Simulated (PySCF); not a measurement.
Predicted microwave data (PBE0-D3(BJ)/def2-SVP geometry optimisation, gas phase in PySCF) for one isomer of C8H10:

| Item | Value |
| --- | --- |
| Rotational constants | A = 4534, B = 1467, C = 1216 MHz |
| Dipole components | \|μa\| = 0.37 D, \|μb\| = 0.00 D, \|μc\| = 0.01 D |
| Inertial defect | -40.43 u·Å² |
| κ | -0.85 |

Problem. Which candidate fits, each taken in the one conformer that was computed?
A. `[CH2:1]=[C:2]1[CH2:3][CH:4]([C:5]#[C:6][CH3:7])[CH2:8]1` with C1–C2–C3–C4 158°, C2–C3–C4–C5 138°, C3–C4–C8–C2 -15°, C1–C2–C8–C4 -158°
B. `Cc1ccc(C)cc1` (p-xylene)
C. 1-methylspiro(2.4)hepta-4,6-diene (`C[C@H]1CC12C=CC=C2`)
D. `[CH3:1][CH2:2][c:3]1[cH:4][cH:5][cH:6][cH:7][cH:8]1` with C1–C2–C3–C4 -89° (ethylbenzene)

Solution. D. It is CCc1ccccc1, an asymmetric top, point group Cs. The candidates at the same level (rigid rotor, commonest isotopes):

```tsv
SMILES	A (MHz)	B (MHz)	C (MHz)	μa (D)	μb (D)	μc (D)	Δ (u·Å²)	point group	rotor
C=C1CC(C#CC)C1	8237	844.6	809.9	0.66	0.00	0.07	-35.78	–	near-prolate asymmetric top
C[C@H]1CC12C=CC=C2	4295	1654	1443	1.28	0.20	0.02	-72.97	C1	asymmetric top
CCc1ccccc1	4534	1467	1216	0.37	0.00	0.01	-40.43	Cs	asymmetric top
Cc1ccc(C)cc1	5389	1433	1148	0.00	0.01	0.00	-6.34	near C2h	asymmetric top
```

`Cc1ccc(C)cc1` has A 19 % too high; `C[C@H]1CC12C=CC=C2` has C 19 % too high; `C=C1CC(C#CC)C1` has A 82 % too high. In the right answer the mirror of this Cs structure is the ac plane, so μb vanishes by symmetry. No structure here is proved a minimum.

Time and hardware: 4 timed runs behind this (PBE0-D3(BJ)/def2-SVP geometry optimisation; inputs of 18 atoms) took 35 s to 2.8 min of wall time each, on one thread (processor not recorded).
